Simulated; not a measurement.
**Molecular dynamics of C2H4FNSi**

Input:

```yaml
crystal:
  periodic: [false, false, false]
  atoms:
    - { symbol: C, position_ang: [-1.385835, -0.343609, -0.276475] }
    - { symbol: Si, position_ang: [0.205776, 0.12451, 0.593722] }
    - { symbol: "N", position_ang: [2.075149, -0.566009, 0.210258] }
    - { symbol: C, position_ang: [1.77067, 0.579901, -0.288929] }
    - { symbol: F, position_ang: [2.364949, 1.592706, -1.010064] }
    - { symbol: H, position_ang: [-1.309764, -0.070869, -1.337198] }
    - { symbol: H, position_ang: [-2.137964, 0.218721, 0.2442] }
    - { symbol: H, position_ang: [-1.568315, -1.422919, -0.258145] }
    - { symbol: H, position_ang: [-0.060363, 0.268772, 2.105696] }
magnetization:
  spin_polarized: true
basis:
  gaussian: { orbitals: "6-31G" }
hamiltonian:
  xc: r2scan
md:
  timestep: 1.0
  n_steps: 111
  ensemble: nvt_nose_hoover
  temperature: 1500.0
  initial_velocities: maxwell_boltzmann
  seed: 318751
  nose_hoover: { tau: 300.0, chain_length: 5 }
```

Command:

```bash
$ dft run input.yaml --threads 1 --pin off --max-ram 2048MiB --backend cpu --events-out ev --progress --plain --runs-dir out
```

It goes on from the last frame of an earlier run, with new velocities.

Output, in part (one step line in 2, the closing report, with atoms numbered from 0):

```
md step     0: t =     0.00 fs  T =  1500.0 K  F+E_penalty+E_count = -14214.47346728 eV  E_kin = 1.357230 eV  conserved = -14213.11623729 eV  (31 SCF iters)
md step     2: t =     2.00 fs  T =  1149.0 K  F+E_penalty+E_count = -14214.12470495 eV  E_kin = 1.039596 eV  conserved = -14213.08511197 eV  (32 SCF iters)
md step     4: t =     4.00 fs  T =  1126.0 K  F+E_penalty+E_count = -14214.12583902 eV  E_kin = 1.018836 eV  conserved = -14213.10702738 eV  (30 SCF iters)
md step     6: t =     6.00 fs  T =   843.3 K  F+E_penalty+E_count = -14213.85583905 eV  E_kin = 0.763028 eV  conserved = -14213.09287481 eV  (30 SCF iters)
md step     8: t =     8.00 fs  T =   733.1 K  F+E_penalty+E_count = -14213.75272531 eV  E_kin = 0.663337 eV  conserved = -14213.08950788 eV  (31 SCF iters)
md step    10: t =    10.00 fs  T =  1007.6 K  F+E_penalty+E_count = -14214.01449642 eV  E_kin = 0.911719 eV  conserved = -14213.10299665 eV  (32 SCF iters)
md step    12: t =    12.00 fs  T =   968.3 K  F+E_penalty+E_count = -14213.97360594 eV  E_kin = 0.876115 eV  conserved = -14213.09785489 eV  (32 SCF iters)
md step    14: t =    14.00 fs  T =   996.4 K  F+E_penalty+E_count = -14213.99876106 eV  E_kin = 0.901525 eV  conserved = -14213.09776025 eV  (31 SCF iters)
md step    16: t =    16.00 fs  T =  1072.7 K  F+E_penalty+E_count = -14214.07274892 eV  E_kin = 0.970634 eV  conserved = -14213.10285123 eV  (31 SCF iters)
md step    18: t =    18.00 fs  T =   849.4 K  F+E_penalty+E_count = -14213.85593131 eV  E_kin = 0.768535 eV  conserved = -14213.08834254 eV  (31 SCF iters)
md step    20: t =    20.00 fs  T =  1061.0 K  F+E_penalty+E_count = -14214.05409025 eV  E_kin = 0.960012 eV  conserved = -14213.09525947 eV  (32 SCF iters)
md step    22: t =    22.00 fs  T =  1308.7 K  F+E_penalty+E_count = -14214.29178526 eV  E_kin = 1.184102 eV  conserved = -14213.10920274 eV  (31 SCF iters)
md step    24: t =    24.00 fs  T =  1057.3 K  F+E_penalty+E_count = -14214.04378693 eV  E_kin = 0.956682 eV  conserved = -14213.08897093 eV  (29 SCF iters)
md step    26: t =    26.00 fs  T =   951.3 K  F+E_penalty+E_count = -14213.96266566 eV  E_kin = 0.860745 eV  conserved = -14213.10410157 eV  (32 SCF iters)
md step    28: t =    28.00 fs  T =   663.4 K  F+E_penalty+E_count = -14213.68766759 eV  E_kin = 0.600237 eV  conserved = -14213.08988824 eV  (31 SCF iters)
md step    30: t =    30.00 fs  T =   698.1 K  F+E_penalty+E_count = -14213.72094288 eV  E_kin = 0.631612 eV  conserved = -14213.09204088 eV  (30 SCF iters)
md step    32: t =    32.00 fs  T =   981.2 K  F+E_penalty+E_count = -14213.98793449 eV  E_kin = 0.887766 eV  conserved = -14213.10324216 eV  (31 SCF iters)
md step    34: t =    34.00 fs  T =   931.2 K  F+E_penalty+E_count = -14213.93409175 eV  E_kin = 0.842601 eV  conserved = -14213.09501631 eV  (31 SCF iters)
md step    36: t =    36.00 fs  T =  1001.2 K  F+E_penalty+E_count = -14214.00179758 eV  E_kin = 0.905864 eV  conserved = -14213.09991588 eV  (31 SCF iters)
md step    38: t =    38.00 fs  T =  1055.7 K  F+E_penalty+E_count = -14214.05008436 eV  E_kin = 0.955238 eV  conserved = -14213.09937638 eV  (29 SCF iters)
md step    40: t =    40.00 fs  T =   926.3 K  F+E_penalty+E_count = -14213.92453241 eV  E_kin = 0.838133 eV  conserved = -14213.09146150 eV  (31 SCF iters)
md step    42: t =    42.00 fs  T =  1064.0 K  F+E_penalty+E_count = -14214.05269211 eV  E_kin = 0.962761 eV  conserved = -14213.09555277 eV  (32 SCF iters)
md step    44: t =    44.00 fs  T =  1196.2 K  F+E_penalty+E_count = -14214.18082474 eV  E_kin = 1.082314 eV  conserved = -14213.10481913 eV  (32 SCF iters)
md step    46: t =    46.00 fs  T =  1060.7 K  F+E_penalty+E_count = -14214.04430131 eV  E_kin = 0.959735 eV  conserved = -14213.09156490 eV  (31 SCF iters)
md step    48: t =    48.00 fs  T =  1004.8 K  F+E_penalty+E_count = -14214.00378990 eV  E_kin = 0.909146 eV  conserved = -14213.10231152 eV  (33 SCF iters)
md step    50: t =    50.00 fs  T =   746.2 K  F+E_penalty+E_count = -14213.75917536 eV  E_kin = 0.675162 eV  conserved = -14213.09226088 eV  (32 SCF iters)
md step    52: t =    52.00 fs  T =   734.2 K  F+E_penalty+E_count = -14213.74848839 eV  E_kin = 0.664318 eV  conserved = -14213.09292607 eV  (32 SCF iters)
md step    54: t =    54.00 fs  T =   924.4 K  F+E_penalty+E_count = -14213.92899126 eV  E_kin = 0.836425 eV  conserved = -14213.10194217 eV  (31 SCF iters)
md step    56: t =    56.00 fs  T =   876.1 K  F+E_penalty+E_count = -14213.87814786 eV  E_kin = 0.792673 eV  conserved = -14213.09556877 eV  (31 SCF iters)
md step    58: t =    58.00 fs  T =   947.9 K  F+E_penalty+E_count = -14213.94792648 eV  E_kin = 0.857708 eV  conserved = -14213.10103415 eV  (31 SCF iters)
md step    60: t =    60.00 fs  T =  1048.2 K  F+E_penalty+E_count = -14214.03631850 eV  E_kin = 0.948391 eV  conserved = -14213.09959876 eV  (32 SCF iters)
md step    62: t =    62.00 fs  T =  1011.5 K  F+E_penalty+E_count = -14213.99675438 eV  E_kin = 0.915194 eV  conserved = -14213.09412870 eV  (33 SCF iters)
md step    64: t =    64.00 fs  T =  1123.1 K  F+E_penalty+E_count = -14214.09789954 eV  E_kin = 1.016222 eV  conserved = -14213.09518951 eV  (30 SCF iters)
md step    66: t =    66.00 fs  T =  1266.4 K  F+E_penalty+E_count = -14214.23515995 eV  E_kin = 1.145884 eV  conserved = -14213.10390121 eV  (30 SCF iters)
md step    68: t =    68.00 fs  T =  1188.9 K  F+E_penalty+E_count = -14214.15626113 eV  E_kin = 1.075728 eV  conserved = -14213.09630076 eV  (30 SCF iters)
md step    70: t =    70.00 fs  T =  1067.0 K  F+E_penalty+E_count = -14214.04781886 eV  E_kin = 0.965433 eV  conserved = -14213.09924460 eV  (30 SCF iters)
md step    72: t =    72.00 fs  T =   817.5 K  F+E_penalty+E_count = -14213.81522793 eV  E_kin = 0.739711 eV  conserved = -14213.09329096 eV  (32 SCF iters)
md step    74: t =    74.00 fs  T =   809.4 K  F+E_penalty+E_count = -14213.80614907 eV  E_kin = 0.732407 eV  conserved = -14213.09231722 eV  (30 SCF iters)
md step    76: t =    76.00 fs  T =  1019.1 K  F+E_penalty+E_count = -14214.00557169 eV  E_kin = 0.922109 eV  conserved = -14213.10300258 eV  (30 SCF iters)
md step    78: t =    78.00 fs  T =  1007.2 K  F+E_penalty+E_count = -14213.98685299 eV  E_kin = 0.911345 eV  conserved = -14213.09615545 eV  (31 SCF iters)
md step    80: t =    80.00 fs  T =   930.2 K  F+E_penalty+E_count = -14213.91977984 eV  E_kin = 0.841639 eV  conserved = -14213.09987154 eV  (30 SCF iters)
md step    82: t =    82.00 fs  T =   754.2 K  F+E_penalty+E_count = -14213.75484175 eV  E_kin = 0.682405 eV  conserved = -14213.09512528 eV  (30 SCF iters)
md step    84: t =    84.00 fs  T =   708.8 K  F+E_penalty+E_count = -14213.70864249 eV  E_kin = 0.641350 eV  conserved = -14213.09082853 eV  (33 SCF iters)
md step    86: t =    86.00 fs  T =   971.5 K  F+E_penalty+E_count = -14213.95055510 eV  E_kin = 0.878999 eV  conserved = -14213.09610147 eV  (31 SCF iters)
md step    88: t =    88.00 fs  T =  1273.9 K  F+E_penalty+E_count = -14214.22445509 eV  E_kin = 1.152685 eV  conserved = -14213.09774118 eV  (32 SCF iters)
md step    90: t =    90.00 fs  T =  1382.1 K  F+E_penalty+E_count = -14214.32837283 eV  E_kin = 1.250594 eV  conserved = -14213.10546170 eV  (30 SCF iters)
md step    92: t =    92.00 fs  T =  1144.7 K  F+E_penalty+E_count = -14214.10203534 eV  E_kin = 1.035754 eV  conserved = -14213.09559757 eV  (32 SCF iters)
md step    94: t =    94.00 fs  T =   887.5 K  F+E_penalty+E_count = -14213.86817254 eV  E_kin = 0.802984 eV  conserved = -14213.09583151 eV  (32 SCF iters)
md step    96: t =    96.00 fs  T =   729.7 K  F+E_penalty+E_count = -14213.72036834 eV  E_kin = 0.660270 eV  conserved = -14213.09180017 eV  (32 SCF iters)
md step    98: t =    98.00 fs  T =   829.6 K  F+E_penalty+E_count = -14213.81476275 eV  E_kin = 0.750628 eV  conserved = -14213.09690166 eV  (32 SCF iters)
md step   100: t =   100.00 fs  T =  1009.7 K  F+E_penalty+E_count = -14213.98145716 eV  E_kin = 0.913601 eV  conserved = -14213.10192656 eV  (32 SCF iters)
md step   102: t =   102.00 fs  T =   967.3 K  F+E_penalty+E_count = -14213.93616481 eV  E_kin = 0.875266 eV  conserved = -14213.09643984 eV  (33 SCF iters)
md step   104: t =   104.00 fs  T =   805.7 K  F+E_penalty+E_count = -14213.78794411 eV  E_kin = 0.728970 eV  conserved = -14213.09582313 eV  (33 SCF iters)
md step   106: t =   106.00 fs  T =   748.3 K  F+E_penalty+E_count = -14213.72965074 eV  E_kin = 0.677084 eV  conserved = -14213.09057737 eV  (33 SCF iters)
md step   108: t =   108.00 fs  T =   959.4 K  F+E_penalty+E_count = -14213.92627106 eV  E_kin = 0.868106 eV  conserved = -14213.09749379 eV  (33 SCF iters)
md step   110: t =   110.00 fs  T =  1137.4 K  F+E_penalty+E_count = -14214.08455364 eV  E_kin = 1.029148 eV  conserved = -14213.09642777 eV  (33 SCF iters)
md step   111: t =   111.00 fs  T =  1183.7 K  F+E_penalty+E_count = -14214.12918624 eV  E_kin = 1.071077 eV  conserved = -14213.10006885 eV  (46 SCF iters)
Total energy: -14214.12919488 eV, -522.3596132292 hartree
Atom 0 at    -1.267915    -0.590629    -0.180852 Å, force    -0.605337     0.444791     2.341309 eV/Å
Atom 1 at     0.169422     0.313980     0.695868 Å, force     0.533592    -0.665590     0.055495 eV/Å
Atom 2 at     1.844387    -0.670722    -0.311450 Å, force    -0.057477    -0.068513    -0.245120 eV/Å
Atom 3 at     1.694679     0.561635    -0.471703 Å, force    -0.374414     0.523370     1.830482 eV/Å
Atom 4 at     2.521925     1.637072    -0.745814 Å, force    -0.075168    -0.245765    -0.525444 eV/Å
Atom 5 at    -1.624843    -1.371536     0.497904 Å, force     0.301614    -0.410682    -0.224669 eV/Å
Atom 6 at    -0.880696    -0.942774    -1.073501 Å, force     0.916040    -1.227156    -1.888202 eV/Å
Atom 7 at    -2.156535    -0.054826    -0.429248 Å, force    -0.622722     1.116482    -0.080789 eV/Å
Atom 8 at     0.346965    -0.136264     2.220950 Å, force    -0.016130     0.533064    -1.263063 eV/Å
Dipole moment:    -0.677845     0.092743     0.217532 e Å
```

The run went to its last step. The conserved energy stayed within 3.5 meV per atom of its start (net change 1.8 meV per atom), so the integration is sound. The mean temperature of the second half is 35 % below the set value. A run of 0.11 ps of so small a system gives no equilibrium averages. Limits of this set-up: no polarisation functions.

The same pairs are bonded in the first frame and the last. Pairs count as bonded within 1.25 times the sum of covalent radii (0.12 Å more for H–H).

Last frame:

```xyz
9
Properties=species:S:1:pos:R:3
C -1.268 -0.591 -0.181
Si 0.169 0.314 0.696
N 1.844 -0.671 -0.311
C 1.695 0.562 -0.472
F 2.522 1.637 -0.746
H -1.625 -1.371 0.498
H -0.881 -0.943 -1.073
H -2.156 -0.055 -0.429
H 0.347 -0.136 2.221
```

The run took 23 min on 1 CPU thread of a shared host.
